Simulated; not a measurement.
Calculation: PBE-D3(BJ)/def2-SVP. Gas-phase values, no solvent.

Reference species: cubic cage (HSiO1.5)7(methylSiO1.5) (neutral, multiplicity 1).

The dipole moment is 1.25 D and the HOMO is -7.09 eV.

Changed species: cubic cage (HSiO1.5)7(vinylSiO1.5) (Y = vinyl; the reference has Y = methyl).

Question: What does the change do to the dipole moment and HOMO?

Answer: the dipole moment falls by 0.13 D, to 1.12 D; the HOMO rises by 0.07 eV, to -7.02 eV.
